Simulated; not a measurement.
Isomers of C3H9NSi, relaxed with PBE0-D4/def2-TZVP; electronic energies, one conformer each and not always the lowest. Functionals use def2-TZVPP; CBS adds triple-zeta CCSD(T) − MP2 to the MP2 limit of def2-TZVPP and def2-QZVPP.

Question: Order them by energy at frozen-core CCSD(T)/CBS, lowest first. (An estimate is asked.)
A. `CC(C)=N[SiH3]`
B. `C[C@H]1N[Si@H]1C`
C. `C/N=C(\C)[SiH3]`
D. `C[Si]N(C)C`
E. `C/C([SiH3])=C\N`
F. `CNC1C[SiH2]1`

Answer: A (0.0 kcal/mol), B (8.1 kcal/mol), D (9.2 kcal/mol), E (10.6 kcal/mol), C (21.6 kcal/mol), F (36.4 kcal/mol).

Question: How do MP2/CBS(def2), B3LYP-D4, B3LYP, r2SCAN-D4 place them (kcal/mol, against `CC(C)=N[SiH3]`)? (An estimate is asked.)

Answer: The calculation gave: 
```json
{"isomer": "`C[C@H]1N[Si@H]1C`", "MP2/CBS(def2)": "5.8", "B3LYP-D4": "11.2", "B3LYP": "10.9", "r2SCAN-D4": "7.2"}
{"isomer": "`C[Si]N(C)C`", "MP2/CBS(def2)": "10.0", "B3LYP-D4": "9.9", "B3LYP": "10.6", "r2SCAN-D4": "11.6"}
{"isomer": "`CNC1C[SiH2]1`", "MP2/CBS(def2)": "35.2", "B3LYP-D4": "39.0", "B3LYP": "38.8", "r2SCAN-D4": "35.9"}
{"isomer": "`C/C([SiH3])=C\\N`", "MP2/CBS(def2)": "9.9", "B3LYP-D4": "10.5", "B3LYP": "10.6", "r2SCAN-D4": "9.9"}
{"isomer": "`C/N=C(\\C)[SiH3]`", "MP2/CBS(def2)": "22.7", "B3LYP-D4": "21.7", "B3LYP": "21.6", "r2SCAN-D4": "22.3"}
```

B3LYP here is the variant with VWN-RPA as its local correlation; programs differ in this.

Wall-clock times of runs on species here (14 atoms): PBE0-D4/def2-TZVPP single point (6 runs), 2.8 to 4 s each; B3LYP-D4/def2-TZVPP single point (6 runs), 4.8 to 6.5 s each; PBE0-D4/def2-TZVP relaxation (6 runs), 20 to 54 s each; CCSD(T)/def2-TZVPP single point (6 runs), 3.6 to 4.8 min each. They ran on 4 threads of Arm Neoverse V1 or Arm Neoverse V2 (where recorded). Some hosts were shared, and the program was a development build.
